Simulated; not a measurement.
Isolated molecules relaxed with PBE0-D4/def2-TZVP; ΔE leaves out vibrations. CCSD(T)/CBS adds triple-zeta CCSD(T) − MP2 to the extrapolated MP2 energy (def2 sets, frozen cores). This one scheme is used for every species. DFT in def2-TZVPP. B3LYP here is the variant with VWN-RPA as its local correlation; programs differ in this. Each species was taken in one conformer, which may not be the lowest. Close contacts that the SMILES don't draw, and that count in the energies: O···B 1.68 Å in `BCO`.

`[AlH2][SiH2]P` + `BCO` → `BCO[SiH2][AlH2]` + PH₃  (cleavage of the Si–P bond)

`[AlH2][SiH2]P`:

```xyz
9

Al   -1.837   -0.823    0.034
Si    0.588   -0.496   -0.156
P     1.161    1.474    0.813
H    -2.534   -0.669    1.452
H    -2.727   -1.173   -1.235
H     1.091   -0.601   -1.556
H     1.295   -1.544    0.639
H     2.435    1.561    0.190
H     0.529    2.271   -0.180
```

`BCO`:

Cartesian coordinates in Å:
```
B -0.348 -0.243 0.789
C 0.744 0.240 -0.201
O -0.650 0.422 -0.719
H -0.752 0.494 1.638
H -0.647 -1.404 0.787
H 1.309 -0.442 -0.830
H 1.196 1.224 -0.133
H -0.852 -0.293 -1.331
```

`BCO[SiH2][AlH2]`:

```xyz
13

B    -2.365    0.256    0.124
C    -1.101    0.460   -0.749
O    -0.040    1.222   -0.208
Si    1.072    0.553    0.818
Al    2.384   -1.262   -0.232
H    -3.275   -0.360   -0.351
H    -2.457    0.707    1.227
H    -1.440    0.962   -1.671
H    -0.749   -0.521   -1.120
H     0.391    0.025    2.047
H     1.936    1.684    1.253
H     1.948   -1.914   -1.618
H     3.695   -1.812    0.481
```

PH₃:

Cartesian coordinates in Å:
```
P 0.454 -0.240 0.271
H 0.370 1.147 -0.018
H -0.870 -0.292 0.783
H 0.046 -0.615 -1.036
```

```tsv
level	ΔE (kJ/mol)	difference from CCSD(T)/CBS
PBE-D4	-25.2	21.6
r2SCAN-D4	-39.6	7.2
PBE0-D4	-32.9	13.9
ωB97X-V	-50.3	-3.5
B2PLYP	-53.2	-6.4
PBE	-23.9	22.9
r2SCAN	-38.8	8.0
B3LYP	-55.8	-9.0
HF/def2-TZVPP	-93.8	-47.0
MP2/def2-TZVPP	-42.5	4.3
SCS-MP2/def2-TZVPP	-52.8	-6.0
CCSD/def2-TZVPP	-53.6	-6.8
CCSD(T)/def2-TZVPP	-45.9	0.9
HF/def2-QZVPP	-96.1	-49.3
SCS-MP2/def2-QZVPP	-54.0	-7.2
MP2/CBS(def2)	-43.5	3.3
CCSD(T)/CBS	-46.8	0
```

Largest T1 diagnostic among the species: 0.014.

From PBE to PBE0 (25 % exact exchange), in def2-TZVPP and without D4, ΔE moves by −7.6 kJ/mol. In def2-TZVPP, CCSD(T) changes the Hartree–Fock value by +48.0 kJ/mol (the triples alone add +7.8 kJ/mol) and MP2 changes it by +51.3 kJ/mol.

CCSD(T)/CBS has its own doubt, a few kJ/mol and more with outer-core shells, so smaller differences from it don't rank the levels.

Wall-clock times of runs on species here (4 to 13 atoms): PBE-D4/def2-TZVPP single point (4 runs), 0.7 to 3.3 s each on 2 to 4 threads; r2SCAN-D4/def2-TZVPP single point (4 runs), 1.6 to 6.5 s each on 2 to 4 threads; wB97X-V/def2-TZVPP single point (4 runs), 2 to 11 s each on 2 to 4 threads; PBE0-D4/def2-TZVP relaxation (4 runs), 2.5 to 41 s each on 2 to 4 threads; MP2/def2-QZVPP single point (3 runs), 10 to 33 s each on 2 to 4 threads; PBE0-D4/def2-TZVP vibrational analysis (3 runs), 8.5 to 72 s each on 2 threads. They ran on various Arm Neoverse and Intel Xeon processors (where recorded). Some hosts were shared, and the program was a development build.
